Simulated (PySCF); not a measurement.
A species of formula C3H7FSi has this rotational fingerprint, computed with CAM-B3LYP/def2-SVPD in PySCF (dipole) on a GFN2-xTB geometry, gas phase:

```
Rotational constants : A = 13097, B = 1690, C = 1638 MHz
Dipole components    : |μa| = 1.54 D, |μb| = 0.46 D, |μc| = 0.37 D
Inertial defect      : -29.20 u·Å²
κ                    : -0.99
```

Question: Which structure is it? (One computed conformer of each.)
A. `[CH2:1]=[CH:2][CH2:3][SiH2:4][F:5]` with C1–C2–C3–Si4 -108°, C2–C3–Si4–F5 -179°
B. `[F:1][SiH:2]1[CH2:3][CH2:4][CH2:5]1` with F1–Si2–C3–C4 120°, Si2–C3–C4–C5 -10°, C3–C4–C5–Si2 10°, F1–Si2–C5–C4 -120°
C. `[CH2:1]=[CH:2][SiH2:3][CH2:4][F:5]` with C1–C2–Si3–C4 133°, C2–Si3–C4–F5 60°

Answer: A. It is C=CC[SiH2]F, a near-prolate asymmetric top, point group C1. The candidates at the same level (rigid rotor, commonest isotopes):

| SMILES | A (MHz) | B (MHz) | C (MHz) | μa (D) | μb (D) | μc (D) | Δ (u·Å²) | point group | rotor |
| --- | --- | --- | --- | --- | --- | --- | --- | --- | --- |
| F[SiH]1CCC1 | 7661 | 3014 | 2584 | 1.61 | 0.00 | 0.77 | -38.07 | Cs | asymmetric top |
| C=C[SiH2]CF | 7721 | 2024 | 1750 | 1.12 | 0.95 | 0.95 | -26.35 | C1 | near-prolate asymmetric top |
| C=CC[SiH2]F | 13097 | 1690 | 1638 | 1.54 | 0.46 | 0.37 | -29.20 | C1 | near-prolate asymmetric top |

`F[SiH]1CCC1` has B 78 % too high; `C=C[SiH2]CF` has A 41 % too low. No structure here is proved a minimum.

Cost: 3 timed runs behind this (TDDFT CAM-B3LYP/def2-SVPD; inputs of 12 atoms) took 32 to 37 s of wall time each, on one thread of Arm Neoverse N1 or Intel Xeon Platinum 8259CL. The hosts were shared with other jobs.
